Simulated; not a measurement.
Reactions of `[NH2][AlH][SiH](F)[SiH3]`.

Program: an electronic-structure code. Geometries: PBE0-D4/def2-TZVP. ΔE: electronic, gas phase. CCSD(T)/CBS adds triple-zeta CCSD(T) − MP2 to the extrapolated MP2 energy (def2 sets, frozen cores). This one scheme is used for every species. DFT in def2-TZVPP. B3LYP here is the variant with VWN-RPA as its local correlation; programs differ in this. One conformer a species, not always the lowest.

```
                                                                                               reaction  B3LYP-D4 (kJ/mol)  r2SCAN-D4 (kJ/mol)  HF/CBS(def2) (kJ/mol)  PBE0-D4 (kJ/mol)  CCSD(T)/CBS(def2) (kJ/mol)
                          `[NH2][AlH][SiH](F)[SiH3]` + `NC=O` → `O=C[SiH](F)[SiH3]` + `[NH2][AlH][NH2]`                -19                 -12                    -32                -1                         -32
                             `[NH2][AlH][SiH](F)[SiH3]` + `CNC` → `C[N](C)[AlH][NH2]` + `F[SiH2][SiH3]`                -80                 -78                    -88               -66                         -82
`[NH2][AlH][SiH](F)[SiH3]` + `O=C([SiH3])O[SiH3]` → `[NH2][AlH][C](=O)O[SiH3]` + `F[SiH]([SiH3])[SiH3]`                -14                 -14                    -10               -11                         -13
                            `[NH2][AlH][SiH](F)[SiH3]` + `CON` → `CO[SiH](F)[SiH3]` + `[NH2][AlH][NH2]`               -405                -406                   -442              -388                        -419
                                   `[NH2][AlH][SiH](F)[SiH3]` + H₂S → `F[SiH]([SiH3])S` + `[NH2][AlH2]`                -66                 -67                    -73               -61                         -68
                       `[NH2][AlH][SiH](F)[SiH3]` + `C[SiH3]` → `C[SiH2][SiH](F)[SiH3]` + `[NH2][AlH2]`                  4                   5                      8                 5                           5
        `[NH2][AlH][SiH](F)[SiH3]` + `O[SiH]1[SiH2]S1` → `[NH2][AlH][SiH]1[SiH2]S1` + `O[SiH](F)[SiH3]`                -40                 -41                    -40               -40                         -44
```

Largest T1 diagnostic: 0.016, for `O=C([SiH3])O[SiH3]`.

Wall times of runs on species here (3 to 14 atoms): PBE0-D4/def2-TZVPP single point (20 runs), 0.25 to 5.5 s each on 2 to 4 threads, plus one NVIDIA H100 GPU for one of the runs; CCSD(T)/def2-TZVPP single point (20 runs), 0.3 s to 6.2 min each on 2 to 4 threads, plus one NVIDIA H100 GPU for 2 of the runs. They ran on various AMD EPYC, Arm Neoverse and Intel Xeon processors (where recorded). Some hosts and some GPUs were shared with other jobs. The program was a development build.
